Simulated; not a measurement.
Consider the ligand exchange at the Si–C bond: `C=C(F)[SiH2]S` + CH₃NH₂ → `CN[SiH2]S` + `C=CF`.

Computed with an electronic-structure code on PBE0-D4/def2-TZVP structures; ΔE is electronic, products minus reactants. CCSD(T)/CBS is the MP2 limit (def2-TZVPP, def2-QZVPP) plus CCSD(T) − MP2 in def2-TZVPP, frozen cores. Functionals use def2-TZVPP. B3LYP here is the variant with VWN-RPA as its local correlation; programs differ in this. One conformer a species, not always the lowest.

`C=C(F)[SiH2]S`:

```xyz
10

C    -0.908    1.641    0.206
C    -0.270    0.535    0.552
F     0.242    0.429    1.802
Si    0.021   -0.976   -0.519
S     2.096   -1.328   -0.862
H    -1.035    2.466    0.897
H    -1.315    1.733   -0.792
H    -0.602   -2.149    0.142
H    -0.581   -0.716   -1.847
H     2.353   -1.633    0.421
```

CH₃NH₂:

Cartesian coordinates in Å:
```
C 0.196 -0.007 -0.533
N -0.025 -0.142 0.896
H -0.608 0.496 -1.089
H 0.335 -0.997 -0.973
H 1.119 0.550 -0.706
H -0.871 -0.666 1.079
H -0.146 0.766 1.326
```

`CN[SiH2]S`:

```xyz
11

C     0.691    0.683    1.508
N    -0.303    0.130    0.616
Si   -0.040   -0.292   -1.015
S    -1.400   -1.883   -1.463
H     0.642    1.776    1.586
H     0.592    0.266    2.515
H     1.689    0.425    1.147
H    -1.253    0.232    0.936
H     1.391   -0.684   -1.102
H    -0.297    0.752   -2.050
H    -1.711   -1.405   -2.678
```

`C=CF`:

Z-matrix (Å, degrees):
```
C
C 1 1.316
H 1 1.081 2 119.2
H 1 1.082 2 121.6 3 -180.0
F 2 1.336 1 122.3 3 180.0
H 2 1.084 1 125.7 3 0.0
```

| level | ΔE (kJ/mol) |
| --- | --- |
| LDA (SPW92) | -58.8 |
| r2SCAN-D4 | -57.0 |
| CAM-B3LYP-D4 | -61.6 |
| ωB97X-V | -58.0 |
| B3LYP | -58.5 |
| MP2/def2-TZVPP | -61.2 |
| SCS-MP2/def2-TZVPP | -61.1 |
| HF/CBS(def2) | -67.7 |

Task: What does CCSD(T)/CBS give? (An estimate is asked.)

Result: the program gave: -58.5 kJ/mol. The listed levels differ from it by -0.3, 1.5, -3.1, 0.5, 0.0, -2.7, -2.6, -9.2 kJ/mol.

Task: What do rigid-rotor, harmonic-oscillator terms from PBE0-D4/def2-TZVP frequencies (298.15 K, 1 bar) make of the CCSD(T)/CBS value? (An estimate is asked.)

Result: The calculation gave: ΔZPE = +0.3 kJ/mol, ΔH = -58.8 kJ/mol, ΔS = 3 J/(mol·K), ΔG = -59.6 kJ/mol.

Largest T1 diagnostic among the species: 0.012.

From BLYP to BHLYP (50 % exact exchange), in def2-TZVPP and without D4, ΔE moves by −8.9 kJ/mol. In def2-TZVPP, CCSD(T) changes the Hartree–Fock value by +8.3 kJ/mol (the triples alone add +1.8 kJ/mol) and MP2 changes it by +5.7 kJ/mol. Leaving LDA and LC-ωPBE aside and taking each functional with its dispersion term where it has one, the values, not all of them listed here, spread over 11.9 kJ/mol, from BHLYP-D4 to revPBE-D4. LDA lies −7.0 kJ/mol from PBE without D4.

CCSD(T)/CBS has its own doubt, a few kJ/mol and more with outer-core shells, so smaller differences from it don't rank the levels.

Wall times of runs on species here (6 to 11 atoms): revPBE-D4/def2-TZVPP single point (4 runs), 0.75 to 1.5 s each on 2 to 4 threads; PBE-D4/def2-TZVPP single point (4 runs), 0.95 to 1.6 s each on 2 to 4 threads; LC-wPBE/def2-TZVPP single point (2 runs), 1 to 1.7 s each on 4 threads; r2SCAN-D4/def2-TZVPP single point (4 runs), 1.6 to 2.6 s each on 2 to 4 threads; PBE0-D4/def2-TZVP relaxation (4 runs), 4.4 to 15 s each on 2 to 4 threads; PBE0-D4/def2-TZVP vibrational analysis (4 runs), 25 to 96 s each on 2 to 4 threads. They ran on AMD EPYC 9R45 or Intel Xeon Platinum 8488C (where recorded). Some hosts were shared, and the program was a development build.
